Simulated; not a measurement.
Telling isomers of BClFGeH apart by their spectra

These gas-phase data were calculated for one isomer of BClFGeH at PBE0-D3(BJ)/pcseg-1 (harmonic, unscaled wavenumbers; equilibrium rotational constants with average atomic masses):

```
rotational constants            : 4.328, 2.496, 1.672 GHz
all wavenumbers above 1500 cm⁻¹ : 2611
dipole moment                   : 2.03 D (PBE0/def2-TZVPD)
```

Candidates:

(1) `F[B](Cl)[GeH]`, a singlet
(2) `F[BH][Ge][Cl]`, a singlet

Task: Assign the data to one candidate and say why.

Result: Candidate (2). The band at 2611 cm⁻¹ lies where the B–H stretch is expected; (1) has no mode between 2350 and 2900 cm⁻¹.

The same quantities for all candidates:

```tsv
	rotational constants (GHz)	wavenumbers above 1500 cm⁻¹	dipole (D)	E above the lowest, PBE0-D3(BJ)/pcseg-1 (kcal/mol)
(1)	5.749, 1.782, 1.379	1925	0.99	0.5
(2)	4.328, 2.496, 1.672	2611	2.03	0.0
```

Each candidate is one conformer. Programs: an electronic-structure code.

Timing: 6 timed runs behind this (inputs of 5 atoms) needed 22 s to 2.7 min of wall time each (median 92 s), on one thread of AMD EPYC (Zen 3). The hosts were shared with other jobs. The program was a development build.
